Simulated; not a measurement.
Reactions of BClFH$_{4}$NSn, SMILES `N[BH][SnH]([F])[Cl]`.

Program: an electronic-structure code. Geometries: PBE0-D4/def2-TZVP. ΔE: electronic, gas phase. CCSD(T)/CBS is the MP2 limit (def2-TZVPP, def2-QZVPP) plus CCSD(T) − MP2 in def2-TZVPP, frozen cores. This one scheme is used for every species. Double bonds are as drawn, so ΔE can hold a change between cis and trans. Functionals use def2-TZVPP. Elements past krypton have def2 core potentials. For Br, Ge, Sn outer-core shells are correlated without core-valence functions, which leaves a few kJ/mol of doubt a bond. Scalar relativity is left out up to krypton. One conformer a species, not always the lowest.

| reaction | r2SCAN-D4 (eV) | HF/CBS(def2) (eV) |
| --- | --- | --- |
| `N[BH][SnH]([F])[Cl]` + `C/C=C/S` → `[F][SnH]([SH])[Cl]` + `C/C=C\BN` | -0.98 | -1.20 |
| `N[BH][SnH]([F])[Cl]` + `CB(C)CO` → `O[CH2][SnH]([F])[Cl]` + `CB(C)BN` | 0.84 | 0.70 |
| `N[BH][SnH]([F])[Cl]` + `N=[C](O)[GeH3]` → `[F][SnH]([Cl])[GeH3]` + `N=C(O)BN` | -0.72 | -0.83 |
| `N[BH][SnH]([F])[Cl]` + `BrC1BC1` → `NBC1BC1` + `[F][SnH]([Cl])[Br]` | -1.69 | -1.92 |
| `N[BH][SnH]([F])[Cl]` + `C=C[SiH2]N` → `C=C[SiH2]BN` + `[NH2][SnH]([F])[Cl]` | 0.86 | 0.88 |
| `N[BH][SnH]([F])[Cl]` + `B[SiH]([SiH3])Cl` → `B[SiH](Cl)BN` + `[F][SnH]([SiH3])[Cl]` | -0.04 | -0.10 |
| `N[BH][SnH]([F])[Cl]` + `COC(N)[SiH3]` → `NBC(N)[SiH3]` + `C[O][SnH]([F])[Cl]` | -0.66 | -0.77 |
| `N[BH][SnH]([F])[Cl]` + `OC(F)(F)F` → `[F][SnH]([Cl])[O]C(F)(F)F` + `BN` | -0.04 | -0.26 |
| `N[BH][SnH]([F])[Cl]` + `[Cl][Al]1[CH2][O]1` → `[F][SnH]([Cl])[Cl]` + `N[BH][Al]1[CH2][O]1` | 1.06 | 0.98 |
| `N[BH][SnH]([F])[Cl]` + `FC(F)Br` → `[F][SnH]([Cl])[Br]` + `NBC(F)F` | -1.28 | -1.66 |

**Question.** Give the CCSD(T)/CBS values in the same order. (Best estimate.)

**Answer.** Computed: -0.99, 0.79, -0.70, -1.67, 0.85, -0.03, -0.72, -0.07, 1.08, -1.36 eV.

Largest T1 diagnostic: 0.017, for `N[BH][Al]1[CH2][O]1`.

Wall times of runs on species here (5 to 14 atoms): PBE0-D4/def2-TZVPP single point (30 runs), 0.65 to 6.5 s each on 2 to 4 threads, plus one NVIDIA H100 GPU for one of the runs; CCSD(T)/def2-TZVPP single point (30 runs), 2.1 s to 12 min each on 2 to 4 threads, plus one NVIDIA H100 GPU for 2 of the runs. They ran on various AMD EPYC, Arm Neoverse and Intel Xeon processors (where recorded). Some hosts and some GPUs were shared, so the times are rough. The program was a development build.
